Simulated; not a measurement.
Reactions of CH₇BSSi, SMILES `CB[SiH2]S`.

Gas-phase electronic energies from the program, PBE0-D4/def2-TZVP geometries. CCSD(T)/CBS is the MP2 limit (def2-TZVPP, def2-QZVPP) plus CCSD(T) − MP2 in def2-TZVPP, frozen cores. This one scheme is used for every species. Functionals use def2-TZVPP. B3LYP here is the variant with VWN-RPA as its local correlation; programs differ in this. For Ga outer-core shells are correlated without core-valence functions, which leaves a few kJ/mol of doubt a bond. Scalar relativity is left out up to krypton. One conformer a species, not always the lowest.

```json
{"reaction": "`CB[SiH2]S` + NH₃ → `N[SiH2]S` + `BC`", "B2PLYP (kcal/mol)": "-17.2", "MP2/CBS(def2) (kcal/mol)": "-17.5", "B3LYP-D4 (kcal/mol)": "-15.7", "ωB97M-V (kcal/mol)": "-16.7", "CCSD(T)/CBS(def2) (kcal/mol)": "-15.7"}
{"reaction": "`CB[SiH2]S` + `[OH][AlH2]` → `[AlH2][O][SiH2]S` + `BC`", "B2PLYP (kcal/mol)": "-33.9", "MP2/CBS(def2) (kcal/mol)": "-34.1", "B3LYP-D4 (kcal/mol)": "-32.7", "ωB97M-V (kcal/mol)": "-33.0", "CCSD(T)/CBS(def2) (kcal/mol)": "-32.5"}
{"reaction": "`CB[SiH2]S` + `C[SiH2]NCF` → `CBN[SiH2]C` + `FC[SiH2]S`", "B2PLYP (kcal/mol)": "-40.4", "MP2/CBS(def2) (kcal/mol)": "-41.8", "B3LYP-D4 (kcal/mol)": "-39.9", "ωB97M-V (kcal/mol)": "-40.8", "CCSD(T)/CBS(def2) (kcal/mol)": "-40.3"}
{"reaction": "`CB[SiH2]S` + `BF` → `CBBF` + `[SiH3]S`", "B2PLYP (kcal/mol)": "1.5", "MP2/CBS(def2) (kcal/mol)": "3.1", "B3LYP-D4 (kcal/mol)": "2.1", "ωB97M-V (kcal/mol)": "1.9", "CCSD(T)/CBS(def2) (kcal/mol)": "2.6"}
{"reaction": "`CB[SiH2]S` + `O[SiH]([SiH3])[GaH2]` → `S[SiH2][GaH2]` + `CB[SiH](O)[SiH3]`", "B2PLYP (kcal/mol)": "-0.3", "MP2/CBS(def2) (kcal/mol)": "0.1", "B3LYP-D4 (kcal/mol)": "-0.3", "ωB97M-V (kcal/mol)": "-0.2", "CCSD(T)/CBS(def2) (kcal/mol)": "0.0"}
{"reaction": "`CB[SiH2]S` + `O[SiH](F)[SiH2]Cl` → `CB[SiH2][SiH2]Cl` + `O[SiH](F)S`", "B2PLYP (kcal/mol)": "-7.5", "MP2/CBS(def2) (kcal/mol)": "-7.9", "B3LYP-D4 (kcal/mol)": "-7.2", "ωB97M-V (kcal/mol)": "-7.8", "CCSD(T)/CBS(def2) (kcal/mol)": "-7.7"}
{"reaction": "`CB[SiH2]S` + `BNC` → `BN(C)BC` + `[SiH3]S`", "B2PLYP (kcal/mol)": "-27.0", "MP2/CBS(def2) (kcal/mol)": "-28.6", "B3LYP-D4 (kcal/mol)": "-25.9", "ωB97M-V (kcal/mol)": "-27.1", "CCSD(T)/CBS(def2) (kcal/mol)": "-26.9"}
{"reaction": "`CB[SiH2]S` + `BO` → `CBBO` + `[SiH3]S`", "B2PLYP (kcal/mol)": "2.8", "MP2/CBS(def2) (kcal/mol)": "4.1", "B3LYP-D4 (kcal/mol)": "3.4", "ωB97M-V (kcal/mol)": "3.2", "CCSD(T)/CBS(def2) (kcal/mol)": "3.8"}
{"reaction": "`CB[SiH2]S` + `[AlH2][CH]1C[SiH2]1` → `CB[SiH3]` + `[AlH2][C@H]1C[Si@@H]1S`", "B2PLYP (kcal/mol)": "0.3", "MP2/CBS(def2) (kcal/mol)": "0.5", "B3LYP-D4 (kcal/mol)": "0.3", "ωB97M-V (kcal/mol)": "0.5", "CCSD(T)/CBS(def2) (kcal/mol)": "0.6"}
{"reaction": "`CB[SiH2]S` + `O=COC(F)[SiH3]` → `CBOC=O` + `FC([SiH3])[SiH2]S`", "B2PLYP (kcal/mol)": "-44.1", "MP2/CBS(def2) (kcal/mol)": "-45.9", "B3LYP-D4 (kcal/mol)": "-43.4", "ωB97M-V (kcal/mol)": "-44.3", "CCSD(T)/CBS(def2) (kcal/mol)": "-43.9"}
```

Largest T1 diagnostic: 0.015, for `CBOC=O`.

Wall-clock times of runs on species here (4 to 15 atoms): PBE0-D4/def2-TZVPP single point (28 runs), 0.3 to 5.5 s each on 2 to 4 threads; B97M-V/def2-TZVPP single point (22 runs), 1.1 to 17 s each on 2 to 4 threads; CCSD(T)/def2-QZVPP single point (5 runs), 4.8 to 37 s each on 2 threads, plus one NVIDIA H100 GPU for one of the runs; MP2/def2-QZVPP single point (23 runs), 4.6 to 41 s each on 2 to 4 threads; PBE0-D4/def2-TZVP relaxation (28 runs), 1.9 to 80 s each on 2 to 4 threads; PBE0-D4/def2-TZVP vibrational analysis (22 runs), 2.1 s to 3.9 min each on 2 to 4 threads. They ran on various AMD EPYC, Arm Neoverse and Intel Xeon processors (where recorded). Some hosts and some GPUs were shared with other jobs. The program was a development build.
